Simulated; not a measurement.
Task: Bk8+, configuration [Hg] 5f6 6p2 6f1 (not the ground configuration). Calculated with a radial shooting solver on a logarithmic mesh with Libxc functionals: scalar-relativistic Kohn-Sham, SCAN, spin-polarised, spherical densities, finite nucleus; open shells are filled with parallel spins first (spin-orbit coupling, left out, can overturn this in heavy ions); meta-GGA in the generalised Kohn-Sham scheme; Fermi nuclear charge, rms radius 5.82 fm (estimated from 0.836 A^(1/3) + 0.57 fm). Some entries of the table are withheld. Estimate them.

| orbital | occ. | eigenvalue (hartree) | <1/r> (bohr^-1) | <r> (bohr) |
|---|---|---|---|---|
| 1s up | 1 | -4862.683 | 135.3 | 0.01260 |
| 1s down | 1 | -4862.679 | 135.3 | 0.01260 |
| 2s up | 1 | -933.2329 | 31.96 | 0.05282 |
| 2s down | 1 | -933.2272 | 31.96 | 0.05282 |
| 2p up | 3 | -761.0584 | 25.86 | 0.04999 |
| 2p down | 3 | -761.0517 | 25.86 | 0.04999 |
| 3s up | 1 | -243.5970 | 11.72 | 0.1364 |
| 3s down | 1 | -243.5614 | 11.72 | 0.1364 |
| 3p up | 3 | -196.2282 | 10.03 | 0.1419 |
| 3p down | 3 | -196.1873 | 10.03 | 0.1419 |
| 3d up | 5 | -158.2558 | 9.232 | 0.1295 |
| 3d down | 5 | -158.2182 | 9.233 | 0.1295 |
| 4s up | 1 | -67.59811 | 5.128 | 0.2936 |
| 4s down | 1 | -67.56771 | 5.126 | 0.2937 |
| 4p up | 3 | -52.10392 | 4.455 | 0.3184 |
| 4p down | 3 | -52.07687 | 4.454 | 0.3183 |
| 4d up | 5 | -37.58369 | 4.019 | 0.3296 |
| 4d down | 5 | -37.54941 | 4.019 | 0.3295 |
| 4f up | 7 | -22.68067 | 3.678 | 0.3214 |
| 4f down | 7 | -22.62751 | 3.679 | 0.3212 |
| 5s up | 1 | -18.84242 | 2.346 | 0.6016 |
| 5s down | 1 | -18.71728 | 2.351 | 0.6008 |
| 5p up | 3 | -13.93947 | 2.017 | 0.6768 |
| 5p down | 3 | -13.78745 | 2.023 | 0.6756 |
| 5d up | 5 | -9.01106 | 1.707 | 0.7774 |
| 5d down | 5 | -8.81734 | 1.715 | 0.7748 |
| 6s up | 1 | (1) | 1.070 | 1.243 |
| 6s down | 1 | (2) | 1.077 | 1.238 |
| 6p up | 2 | -4.75368 | 0.9011 | 1.442 |
| 5f up | 6 | (3) | 1.268 | 1.015 |
| 6f up | 1 | -2.06047 | 0.5395 | 2.440 |

Result: 
(1) 6s up eigenvalue (hartree): -6.12088
(2) 6s down eigenvalue (hartree): -5.88874
(3) 5f up eigenvalue (hartree): -4.40699

Timing: the run behind this took 0.31 s of wall time on one thread (processor not recorded).
